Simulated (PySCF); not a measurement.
PySCF input (MN15/def2-TZVPD):

```python
from pyscf import gto, scf, dft

mol = gto.M(
    atom='''
    Tl   -0.00000000   -0.00000000   -0.45908937
    Cl    0.00000000    0.00000000    2.18742580
    ''',
    basis='def2-tzvpd',
    ecp='def2-tzvp',
    charge=1,
    spin=1,
    symmetry='C2v',
    verbose=4,
)

mf = dft.UKS(mol, xc='mn15').density_fit(auxbasis='def2-universal-jkfit')
mf.grids.level = 4
mf.conv_tol = 1e-9
mf.max_cycle = 100
mf.max_memory = 1500
mf.kernel()
if not mf.converged:
    mf = mf.newton()
    mf.kernel(mf.make_rdm1())
mf.analyze()
```

Output:

```
ECP def2-tzvp not found for  Cl
PySCF version 2.14.0

[INPUT] verbose = 4
[INPUT] num. atoms = 2
[INPUT] num. electrons = 37
[INPUT] charge = 1
[INPUT] spin (= nelec alpha-beta = 2S) = 1
[INPUT] symmetry C2v subgroup None
[INPUT] Mole.unit = angstrom
[INPUT] Symbol           X                Y                Z      unit          X                Y                Z       unit  Magmom
[INPUT]  1 Tl     0.000000000000   0.000000000000  -0.459089370000 AA    0.000000000000   0.000000000000  -0.867553175999 Bohr   0.0
[INPUT]  2 Cl     0.000000000000   0.000000000000   2.187425800000 AA    0.000000000000   0.000000000000   4.133635679808 Bohr   0.0

nuclear repulsion = 71.383027174728
point group symmetry = Coov, use subgroup C2v
symmetry origin: [ 0.00000000e+00  0.00000000e+00 -7.13468026e-09]
symmetry axis x: [1. 0. 0.]
symmetry axis y: [0. 1. 0.]
symmetry axis z: [0. 0. 1.]
num. orbitals of irrep A1 = 44
num. orbitals of irrep A2 = 10
num. orbitals of irrep B1 = 24
num. orbitals of irrep B2 = 24
number of shells = 34
number of NR pGTOs = 169
number of NR cGTOs = 102
basis = def2-tzvpd
ecp = def2-tzvp

******** <class 'pyscf.df.df_jk.DFSymAdaptedUKS'> ********
method = DFSymAdaptedUKS
initial guess = minao
damping factor = 0
level_shift factor = 0
DIIS = <class 'pyscf.scf.diis.CDIIS'>
diis_start_cycle = 1
diis_space = 8
diis_damp = 0
SCF conv_tol = 1e-09
SCF conv_tol_grad = None
SCF max_cycles = 100
direct_scf = False
number electrons alpha = 19  beta = 18
XC library pyscf.dft.libxc version 7.1.2
    S. Lehtola, C. Steigemann, M. J. T. Oliveira, and M. A. L. Marques,  SoftwareX 7, 1–5 (2018)
XC functionals = mn15
    H. S. Yu, X. He, S. L. Li, and D. G. Truhlar,  Chem. Sci. 7, 5032–5051 (2016)
    H. S. Yu, X. He, S. L. Li, and D. G. Truhlar,  Chem. Sci. 7, 5032–5051 (2016)
radial grids:
    Treutler-Ahlrichs [JCP 102, 346 (1995); DOI:10.1063/1.469408] (M4) radial grids

becke partition: Becke, JCP 88, 2547 (1988); DOI:10.1063/1.454033
pruning grids: <function nwchem_prune>
grids dens level: 4
symmetrized grids: C2v
atomic radii adjust function: <function treutler_atomic_radii_adjust>
small_rho_cutoff = 0
Freeze 0 electrons in irreps []
    37 free electrons in irreps A1 A2 B1 B2
[...]
beta  HOMO (A1) = -0.566253503740913  LUMO (B2) = -0.418563828981362
  HOMO = -0.566253503741  LUMO = -0.418563828981  gap/eV = 4.01884
Extra cycle  E= -632.033608618484  delta_E= -4.32e-11  |g|= 3.05e-06  |ddm|= 1.76e-05
converged SCF energy = -632.033608618484  <S^2> = 0.75270962  2S+1 = 2.0027078
**** SCF Summaries ****
Total Energy =                        -632.033608618483754
Nuclear Repulsion Energy =              71.383027174728042
One-electron Energy =                -1070.379728275230036
Two-electron Energy =                  366.963092482018226
Two-electron Coulomb Energy =          409.494785775355922
DFT Exchange-Correlation Energy =      -42.531693293337696
HOMO-LUMO gap [eV] =                     4.018840751050386
Wave-function symmetry = B2
alpha occupancy for each irrep:     A1   A2   B1   B2
                                    10    1    4    4
beta  occupancy for each irrep:     A1   A2   B1   B2
                                    10    1    4    3
**** MO energy ****
alpha MO #1 (A1 #1), energy= -100.621711916327 occ= 1
alpha MO #2 (A1 #2), energy= -9.44158309715098 occ= 1
alpha MO #3 (B2 #1), energy= -7.47118585471843 occ= 1
alpha MO #4 (A1 #3), energy= -7.44636550033664 occ= 1
alpha MO #5 (B1 #1), energy= -7.44442472170536 occ= 1
alpha MO #6 (A1 #4), energy= -5.1664774897805 occ= 1
alpha MO #7 (B2 #2), energy= -3.1770085433395 occ= 1
alpha MO #8 (B1 #2), energy= -3.17640013085361 occ= 1
alpha MO #9 (A1 #5), energy= -3.17452214587732 occ= 1
alpha MO #10 (A1 #6), energy= -1.10359752159403 occ= 1
alpha MO #11 (A1 #7), energy= -0.901679249429453 occ= 1
alpha MO #12 (A2 #1), energy= -0.90161183234284 occ= 1
alpha MO #13 (B2 #3), energy= -0.901387731349387 occ= 1
alpha MO #14 (A1 #8), energy= -0.900754259945167 occ= 1
alpha MO #15 (B1 #3), energy= -0.90039637264942 occ= 1
alpha MO #16 (A1 #9), energy= -0.693617448371585 occ= 1
alpha MO #17 (B2 #4), energy= -0.657745231340953 occ= 1
alpha MO #18 (B1 #4), energy= -0.621389164785969 occ= 1
alpha MO #19 (A1 #10), energy= -0.577611265191858 occ= 1
alpha MO #20 (B2 #5), energy= -0.238937330955683 occ= 0
alpha MO #21 (B1 #5), energy= -0.235930739191686 occ= 0
alpha MO #22 (A1 #11), energy= -0.189755032229438 occ= 0
alpha MO #23 (A1 #12), energy= -0.0966864208867401 occ= 0
alpha MO #24 (A1 #13), energy= -0.0445797122366122 occ= 0
alpha MO #25 (A2 #2), energy= -0.0437070789565477 occ= 0
alpha MO #26 (A1 #14), energy= -0.0419897992411142 occ= 0
alpha MO #27 (B2 #6), energy= -0.0406974317762989 occ= 0
alpha MO #28 (B1 #6), energy= -0.0342945933176093 occ= 0
alpha MO #29 (B2 #7), energy= -0.0287667756257699 occ= 0
alpha MO #30 (B1 #7), energy= -0.0260891287362144 occ= 0
alpha MO #31 (A1 #15), energy= -0.0212830056557146 occ= 0
alpha MO #32 (A1 #16), energy= -0.00445012720744514 occ= 0
alpha MO #33 (B2 #8), energy= 0.0137659030790953 occ= 0
alpha MO #34 (B1 #8), energy= 0.0188498891839108 occ= 0
alpha MO #35 (A1 #17), energy= 0.0336991137474762 occ= 0
alpha MO #36 (A2 #3), energy= 0.0339500549805096 occ= 0
alpha MO #37 (B2 #9), energy= 0.0558928441824609 occ= 0
alpha MO #38 (B1 #9), energy= 0.0673473406689524 occ= 0
alpha MO #39 (A1 #18), energy= 0.0738645630060764 occ= 0
alpha MO #40 (A1 #19), energy= 0.117947707081277 occ= 0
alpha MO #41 (A2 #4), energy= 0.118033149670515 occ= 0
alpha MO #42 (A1 #20), energy= 0.133512004309259 occ= 0
alpha MO #43 (A1 #21), energy= 0.149964486341465 occ= 0
alpha MO #44 (B2 #10), energy= 0.162895530018839 occ= 0
alpha MO #45 (B1 #10), energy= 0.169965224756208 occ= 0
alpha MO #46 (A1 #22), energy= 0.203440333355366 occ= 0
alpha MO #47 (B2 #11), energy= 0.304307755378193 occ= 0
alpha MO #48 (B1 #11), energy= 0.323596019125661 occ= 0
alpha MO #49 (A1 #23), energy= 0.374353856805425 occ= 0
alpha MO #50 (A2 #5), energy= 0.401033324519805 occ= 0
alpha MO #51 (A1 #24), energy= 0.402129614388528 occ= 0
alpha MO #52 (B2 #12), energy= 0.431996789991862 occ= 0
alpha MO #53 (B1 #12), energy= 0.437928379028893 occ= 0
alpha MO #54 (B2 #13), energy= 0.439520847322155 occ= 0
alpha MO #55 (B1 #13), energy= 0.45765927592253 occ= 0
alpha MO #56 (A1 #25), energy= 0.482884833000697 occ= 0
alpha MO #57 (B1 #14), energy= 0.504202764423361 occ= 0
alpha MO #58 (B2 #14), energy= 0.504202825273651 occ= 0
alpha MO #59 (A2 #6), energy= 0.518005585839487 occ= 0
alpha MO #60 (A1 #26), energy= 0.518046968571588 occ= 0
alpha MO #61 (A1 #27), energy= 0.560542787994314 occ= 0
alpha MO #62 (B2 #15), energy= 0.598590081223281 occ= 0
alpha MO #63 (B1 #15), energy= 0.608404559759245 occ= 0
alpha MO #64 (A1 #28), energy= 0.683495780717992 occ= 0
alpha MO #65 (A2 #7), energy= 0.750494820837036 occ= 0
alpha MO #66 (A1 #29), energy= 0.750511634983331 occ= 0
alpha MO #67 (B2 #16), energy= 0.762768216378041 occ= 0
alpha MO #68 (B1 #16), energy= 0.764789663935382 occ= 0
alpha MO #69 (A1 #30), energy= 0.772574374558266 occ= 0
alpha MO #70 (A1 #31), energy= 1.00167429385134 occ= 0
alpha MO #71 (A1 #32), energy= 1.62372312432108 occ= 0
alpha MO #72 (A2 #8), energy= 1.62421988328559 occ= 0
alpha MO #73 (B2 #17), energy= 1.65747958337426 occ= 0
alpha MO #74 (B1 #17), energy= 1.71224788883508 occ= 0
alpha MO #75 (B2 #18), energy= 1.74668936045197 occ= 0
alpha MO #76 (A1 #33), energy= 1.74848853961264 occ= 0
alpha MO #77 (B1 #18), energy= 1.76926307255217 occ= 0
alpha MO #78 (A2 #9), energy= 1.77361404750357 occ= 0
alpha MO #79 (B2 #19), energy= 1.7832923006282 occ= 0
alpha MO #80 (A1 #34), energy= 1.78704615547477 occ= 0
alpha MO #81 (B1 #19), energy= 1.80556471481808 occ= 0
alpha MO #82 (B2 #20), energy= 1.85476153305353 occ= 0
alpha MO #83 (B1 #20), energy= 1.85479006383319 occ= 0
alpha MO #84 (A1 #35), energy= 1.8846331340541 occ= 0
alpha MO #85 (A2 #10), energy= 1.8951909691807 occ= 0
alpha MO #86 (A1 #36), energy= 1.90594140463202 occ= 0
alpha MO #87 (B2 #21), energy= 1.93319288543845 occ= 0
alpha MO #88 (B1 #21), energy= 2.04474712332767 occ= 0
alpha MO #89 (B2 #22), energy= 2.05627585547971 occ= 0
alpha MO #90 (B1 #22), energy= 2.08713709154338 occ= 0
alpha MO #91 (A1 #37), energy= 2.15966825854434 occ= 0
alpha MO #92 (A1 #38), energy= 2.22383323669564 occ= 0
alpha MO #93 (A1 #39), energy= 2.45972918964704 occ= 0
alpha MO #94 (B2 #23), energy= 10.0212185972276 occ= 0
alpha MO #95 (B1 #23), energy= 10.0809764337309 occ= 0
alpha MO #96 (A1 #40), energy= 10.2434345976503 occ= 0
alpha MO #97 (A1 #41), energy= 24.2713488021381 occ= 0
alpha MO #98 (A1 #42), energy= 34.142438518313 occ= 0
alpha MO #99 (B2 #24), energy= 35.1807220547431 occ= 0
alpha MO #100 (B1 #24), energy= 35.1810168585943 occ= 0
alpha MO #101 (A1 #43), energy= 35.2573960247895 occ= 0
alpha MO #102 (A1 #44), energy= 128.698164999209 occ= 0
[...]
```
